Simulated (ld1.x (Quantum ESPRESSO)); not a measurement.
Values are calculated unless marked as measured or tabulated.
Pseudopotentials across the periodic table

Generated with ld1.x 7.5 (TM, RRKJ, ultrasoft, PAW), atompaw 4.2 or ONCVPSP 4.0.1. The cutoff is in Ry: for ld1.x and atompaw files where the sum of valence levels is converged to 10 mRy in a Bessel basis, for ONCV files where the hardest occupied wave has 1 mHa per electron of residual kinetic energy. The error is the largest all-electron minus pseudo excitation energy over each file’s own test configurations (ionisations up to +4, promotions, holes and added fractions of an electron), all of which were solved. The labels leave out finer settings (local radius, basis sizes, second energies), which also bear on the numbers. Spin-polarised tests are not counted. The rows are a selection from randomly drawn settings: files with unsolved tests, undetermined cutoffs or missed reference levels are left out.

A true bound ghost makes a file unfit for plane-wave use even where its test errors are small: the radial tests pick states by their node count and pass the ghost by.

```csv
element,potential,cutoff (Ry),largest error (meV),bound ghosts
C,"RRKJ, PBE, fully relativistic, rc 1.30/1.60/1.35 (spd), local smoothed, core correction yes, reference 2s2 2p2",45,+388,none
Nb,"RRKJ, PBE, scalar-relativistic, rc 1.10/2.10/2.70 (spd), local s, core correction no, reference 4s2 4p6 4d4 5s0 5p0",90,+504,none
Ru,"TM, PBE, fully relativistic, rc 2.20/1.10/1.25 (spd), local s, core correction no, reference 4p6 4d5 5s0 5p0",120,-607,none
Sb,"TM, LDA (PZ), scalar-relativistic, rc 1.70/2.05/0.95 (spd), local s, core correction yes, reference 4d10 5s2 5p3",120,-361,none
Dy,"TM, BLYP, scalar-relativistic, rc 1.70/1.35/2.20/2.40 (spdf), local d, core correction yes, reference 5s2 5p6 5d0 6s0 6p0",70,-1094,s
Ir,"RRKJ, PBE, fully relativistic, rc 2.24/4.36/2.58 (spd), local s, core correction no, reference 5d7 6s2 6p0",25,+32,none
Bi,"PAW, LDA (PZ), scalar-relativistic, rc 2.00/2.25/2.25 (spd), local smoothed, core correction yes, reference 5d10 6s1 6p4",21,-61,none
```

Problem. Fill in the row for Sn: ultrasoft, BP86, scalar-relativistic, rc 1.80/2.50/1.45 (spd), local smoothed, core correction yes, reference 4d10 5s1.5 5p2.5.

Solution. cutoff 70 Ry, largest error -71 meV, bound ghosts: s.

Problem. Fill in the row for Ni: PAW, LDA (PZ), scalar-relativistic, rc 1.20/1.70/1.50 (spd), local smoothed, core correction yes, reference 3s2 3p6 3d8 4s1 4p0.

Solution. cutoff 60 Ry, largest error -47 meV, bound ghosts: none.

Problem. Fill in the row for Np: ultrasoft, PBE, scalar-relativistic, rc 2.50/1.90/3.00/1.15 (spdf), local smoothed, core correction yes, reference 5f4 6s2 6p6 6d1 7s2 7p0.

Solution. cutoff 100 Ry, largest error -31 meV, bound ghosts: none.

Cost: 10 timed runs behind this took 0.81 to 3.3 s of wall time each (median 1.8 s), on one thread (processor not recorded).
